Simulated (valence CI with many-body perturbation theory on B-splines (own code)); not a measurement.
# Valence orbitals of Md18+

Level of theory: relativistic CI+MBPT: five valence electrons over a frozen Dirac-Fock core [Xe] 4f14 5d10, a basis of 7 s, 7 p, 7 d, 7 f, 4 g, 2 h functions for each j, with the one-electron correlation potential Σ1 (screened to all orders), the two-electron term Σ2, the three-electron term Σ3, Breit, model QED; selected single and double excitations, second order for the rest (own B-spline code, finite nucleus).

No measured spectrum was set against this ion. As an estimate, terms of the open shell hold to a few per cent of their energy, and close levels can change places; configurations with another count of f electrons can be misplaced by thousands of cm⁻¹. Core correlation moves these levels by up to 21000 cm⁻¹, and in measured spectra 5 to 20 % of such shifts remained as error; rates that hang on mixing are uncertain with them. Among the levels kept, up to 600 cm⁻¹ of a level comes from second order outside the variational space, and about a tenth of that is noise between levels of different J, which matters for small intervals. Only levels of the ground parity were solved; by the run's estimate the other parity begins above the list, which can be wrong where configurations are misplaced.

These are the spectroscopic orbitals of the CI (the correlating ones are not listed), shaped by the core and the other valence electrons. h is the expectation value of the core's Dirac-Fock operator, without the valence repulsion; Σ1 is computed up to l = 3 at one energy for each symmetry, that of its lowest orbital but kept below the first core excitation, so for empty shells it is not the orbital's own correlation shift; Breit and QED include the response of the core.

```tsv
Orbital	h (hartree)	Σ1 (cm⁻¹)	Breit (cm⁻¹)	QED (cm⁻¹)	⟨r⟩ (bohr)
6s1/2	-17.83	-23725	2965	2734	1.042
7s1/2	-11.008	-7317	1387	1244	1.702
8s1/2	-7.5127	-3382	732	664	2.526
6p1/2	-16.514	-23521	4628	360	1.086
7p1/2	-10.327	-7136	2065	158	1.790
8p1/2	-7.1257	-3434	1127	88.3	2.633
6p3/2	-15.098	-20126	1852	419	1.198
7p3/2	-9.6356	-6575	877	197	1.925
8p3/2	-6.7296	-3253	599	113	2.794
6d3/2	-13.093	-14374	1178	-127	1.325
7d3/2	-8.5879	-5637	624	-64.6	2.096
8d3/2	-6.1043	-2969	373	-38.0	3.021
6d5/2	-12.846	-13139	657	-41.7	1.355
7d5/2	-8.46	-5292	355	-20.8	2.131
8d5/2	-6.0282	-2817	223	-12.1	3.062
5f5/2	-17.377	-22000	-10.7	-429	0.7996
6f5/2	-10.454	-8080	114	-134	1.560
5f7/2	-17.239	-20913	-750	-322	0.8099
6f7/2	-10.391	-7963	-141	-97.3	1.572
5g7/2	-11.761		-590	-102	1.076
5g9/2	-11.758		-728	-90.7	1.077
```

Among the shells of the start configuration 5f3 6s2, Σ1 is largest in size for 6s1/2, where it is 0.61 % of h.

Lowest root of each symmetry, sizes in configuration state functions:

| J | Parity | Roots | Reference | Variational | Second order | Change by selected CI (cm⁻¹) | Change by second order (cm⁻¹) |
| --- | --- | --- | --- | --- | --- | --- | --- |
| 1/2 | odd | 4 | 11 | 39997 | 1710119 | -19884 | -74 |
| 3/2 | odd | 9 | 22 | 39097 | 3688243 | -18383 | -180 |
| 5/2 | odd | 8 | 27 | 37206 | 4361356 | -18966 | -303 |
| 7/2 | odd | 10 | 27 | 36066 | 5100951 | -17767 | -472 |
| 9/2 | odd | 11 | 23 | 37295 | 5355780 | -16887 | -355 |
| 11/2 | odd | 7 | 16 | 35401 | 4534678 | -16668 | -383 |
| 13/2 | odd | 5 | 8 | 35875 | 3626565 | -17033 | -290 |
| 15/2 | odd | 3 | 5 | 32828 | 2557101 | -17581 | -139 |
| 17/2 | odd | 1 | 1 | 24737 | 1505405 | -18646 | -70 |

Cost: the calculation behind this took 17 min of wall time on one thread of Arm Neoverse V1. The host was shared with other jobs.
